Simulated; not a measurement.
Species: Mo I. Configuration: [Kr] 4d3 5s1 4f2 (not the ground configuration). All-electron calculation, Dirac Kohn-Sham, Wu-Cohen GGA, spin-unpolarised, spherical densities, point nucleus; open shells fill j = l - 1/2 first. Program: a radial shooting solver on a logarithmic mesh with Libxc functionals.

Normalised radial functions P(r) = r R(r) (large component), r in bohr:

r          3d5/2    4d3/2   4f7/2
0.002278  0.0000   0.0000  0.0000
0.002695  0.0000   0.0000  0.0000
0.003163  0.0001   0.0000  0.0000
0.003711  0.0001   0.0000  0.0000
0.00439   0.0001   0.0001  0.0000
0.005152  0.0002   0.0001  0.0000
0.006046  0.0004   0.0001  0.0000
0.007152  0.0006   0.0002  0.0000
0.008393  0.0009   0.0003  0.0000
0.009928  0.0015   0.0005  0.0000
0.01165   0.0023   0.0008  0.0000
0.01367   0.0036   0.0013  0.0000
0.01617   0.0058   0.0020  0.0000
0.01898   0.0090   0.0031  0.0000
0.02227   0.0139   0.0047  0.0000
0.02635   0.0218   0.0072  0.0000
0.03092   0.0330   0.0109  0.0000
0.03628   0.0497   0.0162  0.0000
0.04292   0.0753   0.0244  0.0000
0.05037   0.1105   0.0355  0.0000
0.05911   0.1597   0.0509  0.0000
0.06992   0.2309   0.0731  0.0000
0.08205   0.3215   0.1011  0.0001
0.09629   0.4380   0.1366  0.0001
0.1139    0.5897   0.1821  0.0002
0.1337    0.7603   0.2320  0.0003
0.1569    0.9495   0.2850  0.0004
0.1856    1.1538   0.3379  0.0007
0.2178    1.3336   0.3773  0.0010
0.2576    1.4806   0.3959  0.0015
0.3023    1.5558   0.3806  0.0022
0.3547    1.5490   0.3240  0.0032
0.4196    1.4467   0.2149  0.0046
0.4924    1.2685   0.0660  0.0063
0.5779    1.0354  -0.1169  0.0085
0.6836    0.7678  -0.3265  0.0114
0.8022    0.5272  -0.5190  0.0150
0.9414    0.3274  -0.6799  0.0194
1.114     0.1755  -0.7907  0.0251
1.307     0.0846  -0.8279  0.0319
1.534     0.0351  -0.7986  0.0405
1.814     0.0115  -0.7088  0.0520
2.129     0.0033  -0.5860  0.0660
2.498     0.0007  -0.4484  0.0838
2.955     0.0001  -0.3086  0.1067
3.468     0.0000  -0.1948  0.1323
4.07      0.0000  -0.1093  0.1617
4.814     0.0000  -0.0515  0.1974
5.65      0.0000  -0.0220  0.2407
6.683     0.0000  -0.0075  0.2830
7.843     0.0000  -0.0022  0.3131
9.204     0.0000  -0.0005  0.3266
10.89     0.0000  -0.0001  0.3171
12.78     0.0000  0.0000  0.2792
14.99     0.0000  0.0000  0.2021
17.74     0.0000  0.0000  0.1242
20.81     0.0000  0.0000  0.0694
24.43     0.0000  0.0000  0.0332
28.89     0.0000  0.0000  0.0127
33.91     0.0000  0.0000  0.0042

3d5/2: eigenvalue -236.43 eV, 0 radial nodes, <r> = 0.417 bohr, 90 % of the charge inside 0.666 bohr. 4d3/2: eigenvalue -17.834 eV, 1 radial node at r = 0.523 bohr, <r> = 1.66 bohr, 90 % of the charge inside 2.59 bohr. 4f7/2 (empty): eigenvalue -0.593 eV, 0 radial nodes, <r> = 10.4 bohr, 90 % of the charge inside 15.3 bohr.

The calculation behind this needed 0.23 s on one thread (processor not recorded).
